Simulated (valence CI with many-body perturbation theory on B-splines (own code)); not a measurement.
# Ds⁶¹⁺: magnetic and hyperfine properties of the levels

Calculated by configuration interaction combined with many-body perturbation theory (CI+MBPT): three valence electrons over a frozen Dirac-Fock core [Kr] 4d10, a basis of 8 s, 8 p, 9 d, 9 f, 6 g, 3 h, 2 i functions for each j, with the one-electron correlation potential Σ1 (screened to all orders), the two-electron term Σ2, the three-electron term Σ3, Breit, model QED; selected single and double excitations, second order for the rest, scaled by the run's own slope (own B-spline code, finite nucleus).

The last digits are not significant, and no measured levels were compared; by estimate large intervals hold to a few tenths of a per cent, small ones and those within an open d or f shell to about a per cent. Core correlation moves these levels by up to 11000 cm⁻¹, and in measured spectra 5 to 20 % of such shifts remained as error; rates that hang on mixing are uncertain with them. Only levels of the ground parity were solved; by the run's estimate the other parity begins above the list, which can be wrong where configurations are misplaced. The start configuration was taken from a lighter ion of the sequence.

A/g_I is the dipole constant over the nuclear g factor μ/I (μ in nuclear magnetons, uniformly magnetised nucleus), B/Q the quadrupole constant per barn. Both hold the static response of the core; the bare values leave it out. Large factors of s and p1/2 electrons are usually good to 5 to 10 %; those of open d and f shells near neutrality can be off by tens of per cent, and small factors of p3/2, d and f electrons come from cancelling terms and can be off by a factor of two or in sign, in half-filled shells by more. B is blank for J = 1/2, where it vanishes, and for nearly pure S terms. Energies count from the lowest level.

Levels are named by their leading jj configuration (3d3/2^4 stands for four electrons in 3d with j = 3/2), which in mixed levels can hold well under half, so a name can repeat and another be missing. Letters in brackets count levels of one name in rising energy.

```csv
Level,E (eV),g,A/g_I (MHz),A/g_I bare,B/Q (MHz/b),B/Q bare
(4f5/2^3) J=9/2,0.00,0.820,27600,27300,2200,2010
(4f5/2^3) J=3/2,9.90,0.814,27700,27400,-1160,-1050
(4f5/2^3) J=5/2,16.43,0.814,27700,27300,1390,1280
(4f5/2^2 4f7/2) J=11/2 [a],38.22,0.975,20500,21000,9160,8040
(4f5/2^2 4f7/2) J=9/2 [a],43.14,0.984,20600,21200,-8630,-7820
(4f5/2^2 4f7/2) J=13/2,46.93,0.987,20400,21000,33200,29600
(4f5/2^2 4f7/2) J=5/2 [a],47.12,0.999,19200,19700,-18600,-16700
(4f5/2^2 4f7/2) J=3/2 [a],47.51,1.231,9510,11400,-11200,-10400
(4f5/2^2 4f7/2) J=7/2 [a],47.54,0.978,20800,21300,-21300,-19200
(4f5/2^2 4f7/2) J=15/2,51.35,1.001,20100,20800,56300,50200
(4f5/2^2 4f7/2) J=7/2 [b],52.33,1.062,16200,17100,8870,7670
(4f5/2^2 4f7/2) J=5/2 [b],54.86,1.071,16600,17700,21600,19500
(4f5/2^2 4f7/2) J=1/2,54.92,0.211,59400,56700,,
(4f5/2^2 4f7/2) J=3/2 [b],55.02,1.030,18900,19800,7040,6490
(4f5/2^2 4f7/2) J=11/2 [b],55.27,1.026,18500,19200,21800,19000
(4f5/2^2 4f7/2) J=9/2 [b],59.43,1.046,17400,18300,25200,22400
(4f5/2^2 4f7/2) J=7/2 [c],74.89,1.176,12200,13800,53000,47300
(4f5/2 4f7/2^2) J=13/2 [a],80.14,1.056,16400,17200,19500,17200
(4f5/2 4f7/2^2) J=9/2 [a],85.45,1.065,16800,17800,-13700,-12200
(4f5/2 4f7/2^2) J=15/2,86.76,1.070,16300,17300,38600,34200
(4f5/2 4f7/2^2) J=11/2 [a],86.92,1.096,14600,15600,2870,2160
(4f5/2 4f7/2^2) J=7/2 [a],87.28,1.071,15800,16700,-20800,-18600
(4f5/2 4f7/2^2) J=3/2 [a],88.72,1.293,4750,6580,-3780,-3220
(4f5/2 4f7/2^2) J=5/2 [a],91.73,1.162,11900,13300,-22800,-20500
(4f5/2 4f7/2^2) J=9/2 [b],91.79,1.111,13600,14600,13200,11600
(4f5/2 4f7/2^2) J=1/2,94.23,0.430,46700,44700,,
(4f5/2 4f7/2^2) J=11/2 [b],94.39,1.071,16600,17700,7090,6280
(4f5/2 4f7/2^2) J=13/2 [b],94.87,1.044,17600,18500,27400,24700
(4f5/2 4f7/2^2) J=17/2,95.97,1.048,17200,18000,72300,64600
(4f5/2 4f7/2^2) J=3/2 [b],97.12,0.995,19800,20400,18400,16300
(4f5/2 4f7/2^2) J=5/2 [b],98.78,0.962,22200,22800,-1690,-1260
(4f5/2 4f7/2^2) J=7/2 [b],100.81,1.209,7600,8820,47400,42300
(4f5/2 4f7/2^2) J=9/2 [c],104.65,1.052,17700,18700,12800,11700
(4f5/2 4f7/2^2) J=7/2 [c],108.37,1.032,19200,20200,14500,13000
(4f5/2 4f7/2^2) J=5/2 [c],120.17,0.949,23600,24300,46500,41500
(4f7/2^3) J=15/2,124.56,1.106,13600,14600,30400,27000
(4f7/2^3) J=9/2,129.28,1.121,13300,14400,-15100,-13300
(4f7/2^3) J=11/2,132.67,1.122,13300,14400,5300,4740
(4f7/2^3) J=3/2,133.42,1.109,13500,14500,-22000,-19500
(4f7/2^3) J=5/2,144.11,1.054,15300,15800,37800,33500
```

Time and hardware: the run behind this needed 80 s of wall time on one thread of Intel Xeon at 2.3 GHz. The host was shared with other jobs, which can slow a run.
